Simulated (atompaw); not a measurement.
# PBEsol PAW (atompaw) dataset for germanium, scalar-relativistic all-electron reference.

The input file (atompaw 4.2.0.5):

```
Ge 32
GGA-PBESOL scalarrelativistic loggrid 1500 logderivrange -3 5 201
4 4 3 0 0 0
4 0 1
4 1 3
0 0 0
c
c
c
v
c
c
v
c
1
2.10 1.90 1.95 1.40
y
2.2
n
y
1.15
n
custom rrkj vanderbiltortho besselshape
2 0 troulliermartins
0.75
0.75
2.10
2.10
PWSCFOUT
UPFDX 0.0125d0 UPFXMIN -7.d0 UPFZMESH 32.d0
END
```

Command:

```bash
atompaw < Ge.input > Ge.log
```

The program printed (summary file):

```
[... start of the log left out ...]
   4  1      3.0000000E+00 -3.3724209E-01

 Total energy
   Total                    :    -4194.00153166654127
   Valence                  :     -160.11384475755017

 PAW parameters:
       lmax =            1
         rc =    2.1034423838148797
        irc =         1068
   rc_shape =    1.9012227197117848
    rc_vloc =    1.9498780795435136
    rc_core =    1.4038999662987448
   Vloc: Norm-conserving Troullier-Martins with l= 2;e=   0.0000E+00
   Projector type: RRKJ pseudization + Vanderbilt ortho.
   Bessel compensation charge shape zeroed at   1.9012E+00

 Number of basis functions     4
 No.   n  nodes  l      Energy         Cp coeff         Occ
  1    4    3    0   -0.9334322E+00 -0.2153456E+01  0.1000000E+01
  2  999    4    0    0.2200000E+01  0.2609535E+00  0.0000000E+00
  3    4    2    1   -0.3372421E+00 -0.1948817E+02  0.3000000E+01
  4  999    3    1    0.1150000E+01  0.1177791E+00  0.0000000E+00

 Eigenvalues of overlap operator (in the basis of projectors):
    1       -5.11606178E+01
    2        3.05481700E-01
    3        4.88028280E-01
    4        5.63616621E+02

The overlap operator has at least one negative eigenvalue!
It might be not positive definite...
Program is stopping.
This probably means that your projectors are too similar
or that your PAW basis is incomplete.
Advice: try to change your input parameters (f.i. : reference energies).
```

The run stopped because the overlap operator built from these waves and projectors is not positive definite.

The run took about 7 s on one core of a shared server CPU.
